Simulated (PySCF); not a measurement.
CH4BCl3O, singlet, geometry from GFN2-xTB, with bond 8-5 at 1.4 times its length; PySCF with CASSCF(8,6)/STO-3G.

Input for PySCF:
```python
from pyscf import gto, scf, mcscf
import numpy

mol = gto.Mole()
mol.atom = '''
    B     0.094127   -0.110585    0.209448
    Cl   -0.206039    1.577453    0.832759
    Cl    1.686160   -0.802748    0.722654
    Cl   -1.313364   -1.215358    0.328490
    C    -0.710946    0.710064   -2.176583
    O     0.340248    0.082858   -1.426546
    H    -0.903075    1.719671   -1.811975
    H    -1.956543   -0.145649   -1.980470
    H    -0.426833    0.721940   -3.227233
    H     1.168754    0.580334   -1.526021
'''
mol.basis = 'sto-3g'
mol.charge = 0
mol.spin = 0
mol.verbose = 4
mol.build()

mf = scf.RHF(mol)
mf.kernel()
mc = mcscf.CASSCF(mf, 6, 8)
mc.fix_spin_(ss=0.0)
mc.kernel()
occ = numpy.linalg.eigvalsh(mc.fcisolver.make_rdm1(mc.ci, mc.ncas, mc.nelecas))[::-1]
ss = mc.fcisolver.spin_square(mc.ci, mc.ncas, mc.nelecas)[0]
print('natural occupations', occ.round(4), ' <S^2>', round(ss, 4))
```

It wrote (shortened):

```
PySCF version 2.14.0

[INPUT] verbose = 4
[INPUT] num. atoms = 10
[INPUT] num. electrons = 74
[INPUT] charge = 0
[INPUT] spin (= nelec alpha-beta = 2S) = 0
[INPUT] symmetry False subgroup None
[INPUT] Mole.unit = angstrom
[INPUT] Symbol           X                Y                Z      unit          X                Y                Z       unit  Magmom
[...]
nuclear repulsion = 443.41200423028
number of shells = 28
number of NR pGTOs = 138
number of NR cGTOs = 46
basis = sto-3g
ecp = {}

******** <class 'pyscf.scf.hf.RHF'> ********
method = RHF
initial guess = minao
damping factor = 0
level_shift factor = 0
DIIS = <class 'pyscf.scf.diis.CDIIS'>
diis_start_cycle = 1
diis_space = 8
diis_damp = 0
SCF conv_tol = 1e-09
SCF conv_tol_grad = None
SCF max_cycles = 50
direct_scf = True
direct_scf_tol = 1e-13
Set gradient conv threshold to 3.16228e-05
Initial guess from minao.
init E= -1501.4368046817
[...]
cycle= 1 E= -1501.62930866441  delta_E= -0.193  |g|= 0.52  |ddm|= 3.74
[...]
cycle= 2 E= -1501.74506442349  delta_E= -0.116  |g|= 0.17  |ddm|= 1.14
[...]
cycle= 3 E= -1501.7555112299  delta_E= -0.0104  |g|= 0.032  |ddm|= 0.267
[...]
cycle= 4 E= -1501.75619160572  delta_E= -0.00068  |g|= 0.00439  |ddm|= 0.0872
[...]
cycle= 5 E= -1501.75620525203  delta_E= -1.36e-05  |g|= 0.0011  |ddm|= 0.0111
[...]
cycle= 6 E= -1501.75620607311  delta_E= -8.21e-07  |g|= 0.000295  |ddm|= 0.00288
[...]
cycle= 7 E= -1501.75620612465  delta_E= -5.15e-08  |g|= 4.89e-05  |ddm|= 0.000711
[...]
cycle= 8 E= -1501.75620612647  delta_E= -1.82e-09  |g|= 8.24e-06  |ddm|= 0.000152
[...]
cycle= 9 E= -1501.75620612652  delta_E= -5.23e-11  |g|= 1.08e-06  |ddm|= 2.82e-05
[...]
Extra cycle  E= -1501.75620612652  delta_E= -2.27e-12  |g|= 4.26e-07  |ddm|= 2.39e-06
converged SCF energy = -1501.75620612652

******** <class 'pyscf.mcscf.mc1step.CASSCF'> ********
CAS (4e+4e, 6o), ncore = 33, nvir = 7
max_cycle_macro = 50
max_cycle_micro = 4
conv_tol = 1e-07
conv_tol_grad = None
orbital rotation max_stepsize = 0.02
orbital rotation threshold for CI restart = 0.01
augmented hessian ah_max_cycle = 30
augmented hessian ah_conv_tol = 1e-12
augmented hessian ah_linear dependence = 1e-14
augmented hessian ah_level shift = 1e-08
augmented hessian ah_start_tol = 2.5
augmented hessian ah_start_cycle = 3
augmented hessian ah_grad_trust_region = 3
kf_trust_region = 3
kf_interval = 4
ci_response_space = 4
ci_grad_trust_region = 3
with_dep4 0
natorb = False
canonicalization = True
sorting_mo_energy = False
ao2mo_level = 2
internal_rotation = False
******** <class 'pyscf.fci.addons.SpinPenaltyFCISolver'> ********
max. cycles = 50
conv_tol = 1e-08
davidson only = True
linear dependence = 1e-12
level shift = 0.001
max iter space = 12
nroots = 1
pspace_size = 400
spin = None
CASCI E = -1501.75634289753  S^2 = 0.0000000
Set conv_tol_grad to 0.000316228
macro iter   1 (  7 JK    2 micro), CASSCF E = -1501.75643973371  dE = -9.68361849e-05  S^2 = 0.0000000
               |grad[o]|=0.000778  |grad[c]|=0.00451  |ddm|=0.000908  |maxRot[o]|=0.0479
macro iter   2 (  7 JK    2 micro), CASSCF E = -1501.75698855231  dE = -5.48818597e-04  S^2 = 0.0000000
               |grad[o]|=0.00117  |grad[c]|=0.00493  |ddm|=0.00145  |maxRot[o]|=0.0698
macro iter   3 (  7 JK    2 micro), CASSCF E = -1501.75842356494  dE = -1.43501263e-03  S^2 = 0.0000000
               |grad[o]|=0.00338  |grad[c]|=0.00439  |ddm|=0.0038  |maxRot[o]|=0.0698
macro iter   4 ( 21 JK    4 micro), CASSCF E = -1501.77971928907  dE = -2.12957241e-02  S^2 = 0.0000000
               |grad[o]|=0.00768  |grad[c]|=0.0457  |ddm|=0.0682  |maxRot[o]|=0.239
macro iter   5 ( 21 JK    4 micro), CASSCF E = -1501.79241071270  dE = -1.26914236e-02  S^2 = 0.0000000
               |grad[o]|=0.0279  |grad[c]|=0.0402  |ddm|=0.034  |maxRot[o]|=0.191
macro iter   6 ( 11 JK    3 micro), CASSCF E = -1501.79512688284  dE = -2.71617014e-03  S^2 = 0.0000000
               |grad[o]|=0.0167  |grad[c]|=0.00188  |ddm|=0.00757  |maxRot[o]|=0.077
macro iter   7 ( 21 JK    4 micro), CASSCF E = -1501.79553913963  dE = -4.12256796e-04  S^2 = 0.0000000
               |grad[o]|=0.00446  |grad[c]|=0.00647  |ddm|=0.0126  |maxRot[o]|=0.289
macro iter   8 ( 12 JK    3 micro), CASSCF E = -1501.79602180429  dE = -4.82664655e-04  S^2 = 0.0000000
               |grad[o]|=0.00329  |grad[c]|=0.0109  |ddm|=0.00921  |maxRot[o]|=0.146
macro iter   9 ( 21 JK    4 micro), CASSCF E = -1501.79814401727  dE = -2.12221298e-03  S^2 = 0.0000000
               |grad[o]|=0.00323  |grad[c]|=0.0701  |ddm|=0.022  |maxRot[o]|=0.246
macro iter  10 ( 21 JK    4 micro), CASSCF E = -1501.80357260378  dE = -5.42858651e-03  S^2 = 0.0000000
               |grad[o]|=0.00987  |grad[c]|=0.0235  |ddm|=0.0136  |maxRot[o]|=0.305
macro iter  11 ( 21 JK    4 micro), CASSCF E = -1501.80562716397  dE = -2.05456019e-03  S^2 = 0.0000000
               |grad[o]|=0.00949  |grad[c]|=0.00534  |ddm|=0.0132  |maxRot[o]|=0.159
macro iter  12 ( 11 JK    3 micro), CASSCF E = -1501.80608665529  dE = -4.59491319e-04  S^2 = 0.0000000
               |grad[o]|=0.00496  |grad[c]|=0.00202  |ddm|=0.00656  |maxRot[o]|=0.0708
macro iter  13 (  7 JK    2 micro), CASSCF E = -1501.80616305309  dE = -7.63978062e-05  S^2 = 0.0000000
               |grad[o]|=0.00238  |grad[c]|=0.0152  |ddm|=0.00633  |maxRot[o]|=0.0697
macro iter  14 (  7 JK    2 micro), CASSCF E = -1501.80622339163  dE = -6.03385399e-05  S^2 = 0.0000000
               |grad[o]|=0.00177  |grad[c]|=0.0111  |ddm|=0.00572  |maxRot[o]|=0.0697
macro iter  15 (  7 JK    2 micro), CASSCF E = -1501.80628930888  dE = -6.59172513e-05  S^2 = 0.0000000
               |grad[o]|=0.00141  |grad[c]|=0.00268  |ddm|=0.00483  |maxRot[o]|=0.0697
macro iter  16 (  7 JK    2 micro), CASSCF E = -1501.80634422852  dE = -5.49196393e-05  S^2 = 0.0000000
               |grad[o]|=0.000967  |grad[c]|=0.00847  |ddm|=0.00366  |maxRot[o]|=0.0675
macro iter  17 (  7 JK    2 micro), CASSCF E = -1501.80639048383  dE = -4.62553096e-05  S^2 = 0.0000000
[...]
macro iter  22 (  7 JK    2 micro), CASSCF E = -1501.80652919687  dE = -2.10563983e-05  S^2 = 0.0000000
               |grad[o]|=0.000325  |grad[c]|= 0.01  |ddm|=0.000407  |maxRot[o]|=0.0698
macro iter  23 (  7 JK    2 micro), CASSCF E = -1501.80654516080  dE = -1.59639330e-05  S^2 = 0.0000000
               |grad[o]|=0.000289  |grad[c]|=0.00917  |ddm|=0.00058  |maxRot[o]|=0.0698
macro iter  24 (  7 JK    2 micro), CASSCF E = -1501.80655383749  dE = -8.67668837e-06  S^2 = 0.0000000
               |grad[o]|=0.000211  |grad[c]|=0.00771  |ddm|=0.000645  |maxRot[o]|=0.064
macro iter  25 (  7 JK    2 micro), CASSCF E = -1501.80655990886  dE = -6.07136508e-06  S^2 = 0.0000000
               |grad[o]|=0.000262  |grad[c]|=0.00506  |ddm|=0.000374  |maxRot[o]|=0.0459
macro iter  26 (  4 JK    1 micro), CASSCF E = -1501.80656492143  dE = -5.01256977e-06  S^2 = 0.0000000
               |grad[o]|=0.000192  |grad[c]|=0.0017  |ddm|=9.98e-05  |maxRot[o]|= 0.02
macro iter  27 ( 19 JK    4 micro), CASSCF E = -1501.80653680554  dE =  2.81158848e-05  S^2 = 0.0000000
               |grad[o]|=0.000903  |grad[c]|=0.00797  |ddm|=0.000837  |maxRot[o]|=0.0923
macro iter  28 ( 21 JK    4 micro), CASSCF E = -1501.80654808838  dE = -1.12828327e-05  S^2 = 0.0000000
               |grad[o]|=0.00162  |grad[c]|=0.00062  |ddm|=0.000177  |maxRot[o]|=0.0116
macro iter  29 ( 21 JK    4 micro), CASSCF E = -1501.80651854713  dE =  2.95412483e-05  S^2 = 0.0000000
               |grad[o]|=0.000904  |grad[c]|=0.00106  |ddm|=0.000377  |maxRot[o]|=0.0574
macro iter  30 ( 21 JK    4 micro), CASSCF E = -1501.80652241431  dE = -3.86717829e-06  S^2 = 0.0000000
               |grad[o]|=0.000698  |grad[c]|=0.00043  |ddm|=8.11e-05  |maxRot[o]|=0.00747
macro iter  31 (  7 JK    2 micro), CASSCF E = -1501.80653737275  dE = -1.49584484e-05  S^2 = 0.0000000
               |grad[o]|=0.000542  |grad[c]|=0.00104  |ddm|=0.000301  |maxRot[o]|=0.0278
macro iter  32 (  7 JK    2 micro), CASSCF E = -1501.80656005555  dE = -2.26827949e-05  S^2 = 0.0000000
               |grad[o]|=0.000341  |grad[c]|=0.000434  |ddm|=0.0013  |maxRot[o]|=0.0445
macro iter  33 (  7 JK    2 micro), CASSCF E = -1501.80656888007  dE = -8.82452196e-06  S^2 = 0.0000000
               |grad[o]|=0.000191  |grad[c]|=0.00336  |ddm|=0.00115  |maxRot[o]|=0.0512
macro iter  34 (  9 JK    2 micro), CASSCF E = -1501.80656308994  dE =  5.79013613e-06  S^2 = 0.0000000
               |grad[o]|=0.000384  |grad[c]|=0.00451  |ddm|=0.00106  |maxRot[o]|=0.0563
macro iter  35 ( 15 JK    4 micro), CASSCF E = -1501.80655926221  dE =  3.82772851e-06  S^2 = 0.0000000
               |grad[o]|=0.00117  |grad[c]|=0.00223  |ddm|=0.000483  |maxRot[o]|=0.0315
macro iter  36 ( 25 JK    4 micro), CASSCF E = -1501.80656120386  dE = -1.94165409e-06  S^2 = 0.0000000
               |grad[o]|=0.000318  |grad[c]|=0.000166  |ddm|=5.74e-05  |maxRot[o]|=0.00727
macro iter  37 (  7 JK    2 micro), CASSCF E = -1501.80656521226  dE = -4.00840236e-06  S^2 = 0.0000000
               |grad[o]|=0.000233  |grad[c]|=0.000169  |ddm|=0.000177  |maxRot[o]|=0.0197
macro iter  38 (  7 JK    2 micro), CASSCF E = -1501.80656968232  dE = -4.47005277e-06  S^2 = 0.0000000
               |grad[o]|=0.000202  |grad[c]|=0.00158  |ddm|=0.000537  |maxRot[o]|=0.0349
macro iter  39 (  6 JK    1 micro), CASSCF E = -1501.80657021575  dE = -5.33436378e-07  S^2 = 0.0000000
               |grad[o]|=7.96e-05  |grad[c]|=0.00029  |ddm|=1.83e-05  |maxRot[o]|=0.0133
macro iter  40 ( 12 JK    3 micro), CASSCF E = -1501.80656714431  dE =  3.07143932e-06  S^2 = 0.0000000
               |grad[o]|=0.000201  |grad[c]|=0.00664  |ddm|=0.000918  |maxRot[o]|=0.0845
macro iter  41 (  7 JK    2 micro), CASSCF E = -1501.80656935533  dE = -2.21101254e-06  S^2 = 0.0000000
               |grad[o]|=0.000175  |grad[c]|=0.000214  |ddm|=5.89e-05  |maxRot[o]|=0.0179
macro iter  42 (  6 JK    1 micro), CASSCF E = -1501.80657177107  dE = -2.41574298e-06  S^2 = 0.0000000
               |grad[o]|=0.000118  |grad[c]|=0.00135  |ddm|=0.000212  |maxRot[o]|=0.0318
macro iter  43 (  9 JK    2 micro), CASSCF E = -1501.80657144378  dE =  3.27288035e-07  S^2 = 0.0000000
               |grad[o]|=0.000336  |grad[c]|=0.000606  |ddm|=0.000122  |maxRot[o]|=0.017
macro iter  44 ( 17 JK    4 micro), CASSCF E = -1501.80657255479  dE = -1.11100962e-06  S^2 = 0.0000000
               |grad[o]|=0.000406  |grad[c]|=0.000757  |ddm|=6.02e-05  |maxRot[o]|=0.0143
macro iter  45 (  7 JK    2 micro), CASSCF E = -1501.80657394595  dE = -1.39116355e-06  S^2 = 0.0000000
               |grad[o]|=0.000115  |grad[c]|=0.00223  |ddm|=0.000628  |maxRot[o]|=0.0318
macro iter  46 (  7 JK    2 micro), CASSCF E = -1501.80657539591  dE = -1.44995715e-06  S^2 = 0.0000000
               |grad[o]|=9.3e-05  |grad[c]|=0.00408  |ddm|=0.00127  |maxRot[o]|=0.0475
macro iter  47 (  6 JK    1 micro), CASSCF E = -1501.80657623985  dE = -8.43938096e-07  S^2 = 0.0000000
               |grad[o]|=8.69e-05  |grad[c]|=0.00376  |ddm|=0.00144  |maxRot[o]|=0.0494
macro iter  48 (  7 JK    2 micro), CASSCF E = -1501.80657767760  dE = -1.43774650e-06  S^2 = 0.0000000
               |grad[o]|=0.000193  |grad[c]|=0.00441  |ddm|=0.00174  |maxRot[o]|=0.0543
macro iter  49 (  6 JK    1 micro), CASSCF E = -1501.80657828063  dE = -6.03033641e-07  S^2 = 0.0000000
               |grad[o]|=0.000102  |grad[c]|=0.000421  |ddm|=7.85e-05  |maxRot[o]|=0.0147
macro iter  50 (  7 JK    1 micro), CASSCF E = -1501.80657845542  dE = -1.74792149e-07  S^2 = 0.0000000
               |grad[o]|=8.92e-05  |grad[c]|=0.000155  |ddm|=1.54e-05  |maxRot[o]|=0.00847
1-step CASSCF not converged,  50 macro (539 JK 124 micro) steps
CASSCF canonicalization
Density matrix diagonal elements [1.95263244 1.98265825 1.98054214 1.98470733 0.08233927 0.01712056]
CASSCF energy = -1501.80657845542
CASCI E = -1501.80657845542  E(CI) = -12.9568920795039  S^2 = 0.0000000
natural occupations [1.9998 1.9996 1.9839 1.9178 0.0822 0.0167]  <S^2> 0.0
```

The run did not converge; its last values are not results.
